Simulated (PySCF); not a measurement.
Compound: (F3Sn)2CH2, CH2F6Sn2.
Bonds: Sn1–F2, Sn1–F3, Sn1–F4, Sn1–C5, C5–Sn6, Sn6–F7, Sn6–F8, Sn6–F9. Hydrogens: H10, H11 on C5.

Computed with PySCF 2.14.0, PBE0-D3(BJ)/def2-SVP geometry optimisation, gas phase, def2 core potentials past Kr.

Problem. Give the optimised bond lengths and angles.

Solution. 
| bond | length (Å) |
| --- | --- |
| Sn1–F2 and 3 like bonds | 1.911 |
| Sn1–F3 | 1.925 |
| Sn1–C5 | 2.159 |
| C5–Sn6 | 2.106 |
| C5–H10, C5–H11 | 1.099 |
| Sn6–F8 | 1.972 |

Bonds in one row agree within 0.01 Å and their mean is given. A selection of angles:
| angle | degrees |
| --- | --- |
| F2–Sn1–F3 | 101.0 |
| F2–Sn1–F4 | 116.9 |
| F2–Sn1–C5 | 113.9 |
| F3–Sn1–C5 | 105.0 |
| F4–Sn1–C5 | 116.1 |
| Sn1–C5–Sn6 | 100.8 |
| C5–Sn6–F7 | 122.8 |
| C5–Sn6–F8 | 89.3 |
| C5–Sn6–F9 | 122.2 |
| F7–Sn6–F8 | 106.2 |
| F8–Sn6–F9 | 107.3 |

Dihedral angles: F2–Sn1–C5–Sn6 -70° (synclinal); Sn1–C5–Sn6–F7 108° (anticlinal).

Sn1 and F8 aren't drawn bonded (3 bonds apart) but lie 2.49 Å from each other; Cordero's covalent radii sum to 1.96 Å. The C–Sn distances run from 2.106 Å (C5–Sn6) to 2.159 Å (Sn1–C5), a spread of 0.053 Å. Of the pairs four or more bonds apart, those above aside, F4···F8 is among the closest relative to their van der Waals radii: 2.82 Å, 96 % of the sum of Bondi's values. Sn1 (tin bonded to C and 3 F) is distorted tetrahedral (angles from 100.7° to 116.9°). The 6 F–Sn bonds span 1.909 Å (Sn6–F7) to 1.972 Å (Sn6–F8), a spread of 0.063 Å.

Point group: near Cs, missed by 0.09 Å at most; the miss may be what the optimiser left on a soft mode. No PBE0-D3(BJ)/def2-SVP frequencies stand behind this structure, so it isn't proved a minimum.

Time: 9.2 min; peak memory 0.70 GiB. Hardware: one thread, Arm Neoverse V2 (aarch64), shared host with 192 logical CPUs at a one-minute load of 88. These figures are those of the optimisation.
